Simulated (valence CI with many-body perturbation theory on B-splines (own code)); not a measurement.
Results of a calculation; reference values are marked as such.
## Rn⁴⁷⁺: what the settings do

Method: relativistic CI+MBPT: three valence electrons over a frozen Dirac-Fock core [Kr], a basis of 6 s, 6 p, 5 d, 5 f, 1 g functions for each j, with the one-electron correlation potential Σ1, the two-electron term Σ2, the three-electron term Σ3, Breit, model QED; selected CI, second order for the rest, scaled by the run's own slope (own B-spline code, finite nucleus).

No measured spectrum was set against this ion. As an estimate, large intervals hold to a few tenths of a per cent, small ones and those within an open d or f shell to about a per cent. Only levels of the ground parity were solved; by the run's estimate the other parity begins above the list, which can be wrong where configurations are misplaced.

The reference run has the lowest level (4d3/2^3) J=3/2 and an ionisation energy of 2536.06 eV. Its largest variational space holds 2421 state functions.

Levels are named by their leading jj configuration (3d3/2^4 stands for four electrons in 3d with j = 3/2), which in mixed levels can hold well under half, so a name can repeat and another be missing. Letters in brackets count levels of one name in rising energy.

Changed runs:
A. factor on the speed of light 1 → 10; QED terms on → off
B. correlating orbitals by l 3 3 3 3 1 → 4 4 3 0 0; screening of Σ1 on → off
C. size limit of the variational space 10000 → 1500; screening of Σ1 on → off; second order for the rest on → off
D. size limit of the variational space 10000 → 300; second order for the rest on → off (bad on purpose)

Excitation energies of the reference run in cm⁻¹, and shifts in cm⁻¹:

| Level | Reference | A | B | C | D |
| --- | --- | --- | --- | --- | --- |
| (4d3/2^2 4d5/2) J=5/2 [a] | 299379 | -298251 | -227 | +299 | +44 |
| (4d3/2^2 4d5/2) J=3/2 | 321426 | -270279 | +192 | +293 | +320 |
| (4d3/2^2 4d5/2) J=7/2 | 341003 |  | +290 | +302 | +60 |
| (4d3/2^2 4d5/2) J=9/2 | 341240 |  | +344 | +291 | -20 |
| (4d3/2^2 4d5/2) J=1/2 | 342965 | -292312 | +509 | +287 | -247 |
| (4d3/2^2 4d5/2) J=5/2 [b] | 432778 |  | +1236 | +312 | +351 |
| (4d3/2 4d5/2^2) J=7/2 [a] | 633758 |  | +126 | +584 | -86 |
| (4d3/2 4d5/2^2) J=9/2 | 653995 |  | +327 | +585 | -33 |
| (4d3/2 4d5/2^2) J=3/2 [a] | 670137 |  | +589 | +583 | +10 |
| (4d3/2 4d5/2^2) J=1/2 | 682078 | -605360 | +947 | +580 | -246 |
| (4d3/2 4d5/2^2) J=5/2 [a] | 684860 | -600353 | +743 | +587 | +216 |
| (4d3/2 4d5/2^2) J=11/2 | 691499 | -612519 | +826 | +584 | -229 |
| Ionisation energy (eV) | 2536.06 | -26.56 | +0.07 | +0.21 | -0.044 |

A blank means that the level has no clear partner in that run.

Run times: 5 timed runs behind this took 29 to 34 s of wall time each (median 33 s), on one thread of Arm Neoverse V1. The hosts were shared with other jobs, which can slow a run.
